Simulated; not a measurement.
Species: Es3+. Configuration: [Rn] 5f8.5 6d1.5 (fractional occupations, a model configuration).

Method: Dirac Kohn-Sham, PBE, spin-unpolarised, spherical densities, finite nucleus; open shells fill j = l - 1/2 first; Fermi nuclear charge, rms radius 5.85 fm (estimated from 0.836 A^(1/3) + 0.57 fm); computed with a radial shooting solver on a logarithmic mesh with Libxc functionals.

Energy parts (eV):
| part | energy |
|---|---|
| total | -924301.82 |
| kinetic | 1181298.36 |
| electron-nucleus | -2428266.59 |
| Hartree | 337592.50 |
| exchange-correlation | -14926.09 |

Orbitals (lengths in bohr, moments of r in powers of bohr; r(max) is where P^2 peaks):
1s1/2: occ. 2; eigenvalue (eV) -138624.7; r(max) 0.007067
2s1/2: occ. 2; eigenvalue (eV) -26670.73; r(max) 0.04325
2p1/2: occ. 2; eigenvalue (eV) -25823.69; r(max) 0.03013
2p3/2: occ. 4; eigenvalue (eV) -20274.90; r(max) 0.04002
3s1/2: occ. 2; eigenvalue (eV) -6915.157; r(max) 0.1226
3p1/2: occ. 2; eigenvalue (eV) -6519.239; r(max) 0.1129
3p3/2: occ. 4; eigenvalue (eV) -5216.379; r(max) 0.1323
3d3/2: occ. 4; eigenvalue (eV) -4590.996; r(max) 0.1011
3d5/2: occ. 6; eigenvalue (eV) -4338.715; r(max) 0.1062
4s1/2: occ. 2; eigenvalue (eV) -1862.341; r(max) 0.2720
4p1/2: occ. 2; eigenvalue (eV) -1678.039; r(max) 0.2671
4p3/2: occ. 4; eigenvalue (eV) -1325.944; r(max) 0.3039
4d3/2: occ. 4; eigenvalue (eV) -1034.092; r(max) 0.2906
4d5/2: occ. 6; eigenvalue (eV) -971.2223; r(max) 0.3008
4f5/2: occ. 6; eigenvalue (eV) -586.7654; r(max) 0.2515
4f7/2: occ. 8; eigenvalue (eV) -569.4135; r(max) 0.2559
5s1/2: occ. 2; eigenvalue (eV) -455.1213; r(max) 0.5544
5p1/2: occ. 2; eigenvalue (eV) -379.2755; r(max) 0.5659
5p3/2: occ. 4; eigenvalue (eV) -288.6914; r(max) 0.6392
5d3/2: occ. 4; eigenvalue (eV) -177.1715; r(max) 0.6773
5d5/2: occ. 6; eigenvalue (eV) -163.6206; r(max) 0.7002
6s1/2: occ. 2; eigenvalue (eV) -91.8287; r(max) 1.152
6p1/2: occ. 2; eigenvalue (eV) -68.3617; r(max) 1.240
6p3/2: occ. 4; eigenvalue (eV) -52.6494; r(max) 1.435
5f5/2: occ. 6; eigenvalue (eV) -41.2288; r(max) 0.8257
5f7/2: occ. 2.5; eigenvalue (eV) -39.1870; r(max) 0.8416
6d3/2: occ. 1.5; eigenvalue (eV) -26.4158; r(max) 1.837
6d5/2: occ. 0; eigenvalue (eV) -25.1360; r(max) 1.920

The highest occupied level is 6d3/2 at -26.416 eV. The electron density at the nucleus is 1.12e+07 e/bohr^3. Summed over all electrons, <r^2> = 52.36 bohr^2, which gives a Langevin (diamagnetic) susceptibility term of -41.5 x 10^-6 cm^3/mol. The density falls to 0.001 e/bohr^3 at r = 3.64 bohr.

Run time: the calculation behind this took 0.17 s (wall time) on one thread (processor not recorded).
